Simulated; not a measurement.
A set of 12 reactions (ligand exchange), with CCSD(T)/CBS values in kJ/mol:

```csv
reaction,ΔE
`C[N]([GeH3])[SiH](O)F` + `C[SiH](O)O` → `C[Si@H](O)O[Si@@H](O)F` + `C[NH][GeH3]`,-56.5
`[CH3][Al]([F])[GeH3]` + `[OH][GeH3]` → `[CH3][Al]([F])[O][GeH3]` + GeH₄,-130.8
`O=C[O][SnH3]` + `OC(F)(F)F` → `FC(F)(F)[O][SnH3]` + `O=CO`,6.3
`B[SiH2][SiH2][SiH3]` + NH₃ → `B[SiH2]N` + `[SiH3][SiH3]`,-21.5
`O[SiH2]S[SiH2][SiH3]` + `OBF` → `FBO[SiH2][SiH3]` + `O[SiH2]S`,-17.5
`CBO[SiH2]F` + CH₃OH → `CBOC` + `O[SiH2]F`,-14.1
`O[CH2][SnH3]` + H₂Se → `[SeH][SnH3]` + CH₃OH,-114.3
`Cl[SiH2]CI` + `S[SiH2]Cl` → `Cl[SiH2]S[SiH2]Cl` + `CI`,-64.7
`O=CCBCl` + `OCC(F)(F)F` → `FC(F)(F)COBCl` + `CC=O`,-126.7
`B[SiH2][SiH2][SiH3]` + `C=N` → `B[SiH2]N=C` + `[SiH3][SiH3]`,-14.5
`SC#C[TeH]` + `N[AsH2]` → `N[AsH][TeH]` + `C#CS`,-83.4
`O=C[O][SnH3]` + `N=C=O` → `O=C=[N][SnH3]` + `O=CO`,0.4
```

Calculated with an electronic-structure code (gas phase, PBE0-D4/def2-TZVP geometries, no zero-point term in ΔE). CCSD(T)/CBS adds triple-zeta CCSD(T) − MP2 to the extrapolated MP2 energy (def2 sets, frozen cores). This one scheme is used for every species. Functionals use def2-TZVPP. B3LYP here is the variant with VWN-RPA as its local correlation; programs differ in this. Elements past krypton have def2 core potentials. For As, Ge, I, Se, Sn, Te outer-core shells are correlated without core-valence functions, which leaves a few kJ/mol of doubt a bond. Scalar relativity is left out up to krypton. Each species was taken in one conformer, which may not be the lowest.

Give the mean, mean absolute and largest difference (level minus CCSD(T)/CBS, kJ/mol) for: PBE-D4, r2SCAN-D4, B3LYP-D4, ωB97X-V, ωB97M-V, B2PLYP, PBE, r2SCAN, B3LYP, HF/def2-TZVPP, MP2/def2-TZVPP, SCS-MP2/def2-TZVPP, MP2/def2-QZVPP, HF/CBS(def2). (An estimate is asked.)

Computed: 
| level | mean | mean absolute | largest |
| --- | --- | --- | --- |
| PBE-D4 | 6.5 | 8.5 | 19.5 |
| r2SCAN-D4 | 0.7 | 2.6 | 6.3 |
| B3LYP-D4 | -2.4 | 2.7 | -5.1 |
| ωB97X-V | -1.1 | 2.5 | 5.4 |
| ωB97M-V | -1.6 | 2.2 | -6.2 |
| B2PLYP | -3.6 | 4.2 | -9.0 |
| PBE | 5.5 | 6.8 | 20.7 |
| r2SCAN | 0.4 | 2.2 | 4.9 |
| B3LYP | -4.0 | 4.4 | -12.1 |
| HF/def2-TZVPP | -13.6 | 15.1 | -30.9 |
| MP2/def2-TZVPP | -1.4 | 4.2 | -9.7 |
| SCS-MP2/def2-TZVPP | -3.5 | 5.9 | -12.5 |
| MP2/def2-QZVPP | -1.7 | 3.3 | -8.0 |
| HF/CBS(def2) | -14.2 | 16.0 | -32.3 |

The largest T1 diagnostic in the set is 0.018, for `N=C=O` (customary mark 0.02).

CCSD(T)/CBS is a level of theory with its own doubt, and the functionals carry their triple-zeta basis error, so these figures describe this set and don't rank the functionals.

Wall-clock times of runs on species here (3 to 14 atoms): PBE-D4/def2-TZVPP single point (43 runs), 0.4 to 11 s each on 2 to 4 threads, plus one NVIDIA H100 GPU for 3 of the runs; B97M-V/def2-TZVPP single point (35 runs), 1.1 to 15 s each on 2 to 4 threads, plus one NVIDIA H100 GPU for one of the runs; MP2/def2-QZVPP single point (31 runs), 3.1 to 39 s each on 2 to 4 threads, plus one NVIDIA H100 GPU for 4 of the runs; PBE0-D4/def2-TZVP vibrational analysis (34 runs), 4.5 s to 2.8 min each on 2 to 4 threads. They ran on various AMD EPYC, Arm Neoverse and Intel Xeon processors (where recorded). Some hosts and some GPUs were shared, and the program was a development build.
